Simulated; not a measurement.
Calculated with an electronic-structure code (gas phase, PBE0-D4/def2-TZVP geometries, no zero-point term in ΔE). CBS: MP2 limit from def2 TZ/QZ plus the TZ coupled-cluster correction, frozen cores. DFT in def2-TZVPP. Elements past krypton have def2 core potentials. For Hf outer-core shells are correlated without core-valence functions, which leaves a few kJ/mol of doubt a bond. One conformer a species, not always the lowest.

Reaction (substitution at a C–B bond): `COB(O)C(C)C` + `[NH2][Hf]([Cl])([Cl])[Cl]` → `CC(C)[NH][Hf]([Cl])([Cl])[Cl]` + `COBO`

`COB(O)C(C)C`:

Z-matrix (Å, degrees):
```
C
O 1 1.406
H 1 1.094 2 110.3
H 1 1.091 2 108.3 3 118.5
H 1 1.093 2 112.3 3 -121.4
B 2 1.367 1 124.4 3 95.8
C 6 1.580 2 125.1 1 -0.3
O 6 1.365 2 115.9 1 -178.7
C 7 1.525 6 112.7 2 160.9
C 7 1.534 6 109.6 2 -75.4
H 7 1.099 6 108.4 2 41.5
H 8 0.962 6 111.4 2 0.8
H 9 1.092 7 111.8 6 -59.2
H 9 1.094 7 111.0 6 -179.8
H 9 1.093 7 110.9 6 60.3
H 10 1.093 7 112.5 6 57.9
H 10 1.094 7 110.8 6 -62.5
H 10 1.094 7 110.8 6 178.4
```

`[NH2][Hf]([Cl])([Cl])[Cl]`:

Cartesian coordinates in Å:
```
N 1.156 -0.117 -0.532
Hf -0.656 0.050 0.287
Cl -2.179 0.195 -1.477
Cl -0.971 -1.808 1.671
Cl -0.728 1.994 1.593
H 1.982 -0.472 -0.068
H 1.396 0.158 -1.475
```

`CC(C)[NH][Hf]([Cl])([Cl])[Cl]`:

Cartesian coordinates in Å:
```
C -1.051 1.076 0.000
C -0.438 -0.047 0.817
C 0.511 0.491 1.875
N 0.247 -0.986 -0.065
Hf 0.576 -1.027 -2.029
Cl -1.476 -1.115 -3.168
Cl 1.754 0.903 -2.666
Cl 1.841 -2.962 -2.373
H -1.758 0.692 -0.741
H -0.274 1.651 -0.515
H -1.595 1.768 0.645
H -1.254 -0.582 1.322
H -0.013 1.159 2.562
H 0.947 -0.320 2.464
H 1.327 1.047 1.405
H 0.656 -1.749 0.466
```

`COBO`:

```xyz
9

C    -0.670   -0.920    0.738
O    -0.276   -0.207   -0.414
B     0.638    0.792   -0.357
O     0.983    1.449   -1.491
H    -0.139   -0.570    1.627
H    -0.462   -1.982    0.592
H    -1.744   -0.792    0.891
H     1.157    1.115    0.675
H     0.512    1.116   -2.261
```

Q: Is it downhill or uphill in electronic energy at CCSD(T)/CBS, and by how much? (An estimate is asked.)

A: The calculation gave: Uphill: ΔE = +0.40 eV.

Q: What do these levels give: LDA (SPW92), r2SCAN-D4, PBE0-D4, r2SCANh-D4, r2SCAN0-D4, CAM-B3LYP-D4, revPBE, r2SCANh, r2SCAN0, MP2/def2-SVP, CCSD(T)/def2-TZVPP, CCSD/CBS(def2)? (Estimate.)

A: Computed: LDA (SPW92) 0.40, r2SCAN-D4 0.44, PBE0-D4 0.43, r2SCANh-D4 0.45, r2SCAN0-D4 0.45, CAM-B3LYP-D4 0.42, revPBE 0.45, r2SCANh 0.46, r2SCAN0 0.46, MP2/def2-SVP 0.23, CCSD(T)/def2-TZVPP 0.37, CCSD/CBS(def2) 0.43 eV.

Largest T1 diagnostic among the species: 0.014.

In def2-TZVPP, CCSD(T) changes the Hartree–Fock value by −0.07 eV (the triples alone add −0.03 eV) and MP2 changes it by −0.09 eV. The D4 term adds −0.03 eV with B3LYP and −0.02 eV with PBE0; it sums over pairs of atoms, weighted by their polarisabilities, and B3LYP, whose exchange is more repulsive, gets the larger term.

B3LYP here is the variant with VWN-RPA as its local correlation; programs differ in this.

Wall times of runs on species here (7 to 18 atoms): PBE0-D4/def2-TZVPP single point (4 runs), 1.9 to 10 s each on 2 to 5 threads, plus one NVIDIA H100 GPU for 2 of the runs; CCSD(T)/def2-SVP single point (4 runs), 2.4 to 15 s each on 2 to 5 threads, plus one NVIDIA H100 GPU for 2 of the runs; r2SCAN0-D4/def2-TZVPP single point (4 runs), 3.1 to 10 s each on 2 to 5 threads, plus one NVIDIA H100 GPU for 2 of the runs; B3LYP-D4/def2-TZVPP single point (4 runs), 2.6 to 9 s each on 2 to 5 threads, plus one NVIDIA H100 GPU for 2 of the runs; CCSD(T)/def2-TZVPP single point (4 runs), 15 s to 3.5 min each on 2 to 5 threads, plus one NVIDIA H100 GPU for 2 of the runs; PBE0-D4/def2-TZVP vibrational analysis (3 runs), 74 s to 3.8 min each on 2 to 5 threads, plus one NVIDIA H100 GPU for one of the runs. They ran on AMD EPYC 7R13 or Arm Neoverse V1 (where recorded). Some hosts and some GPUs were shared, so the times are rough. The program was a development build.
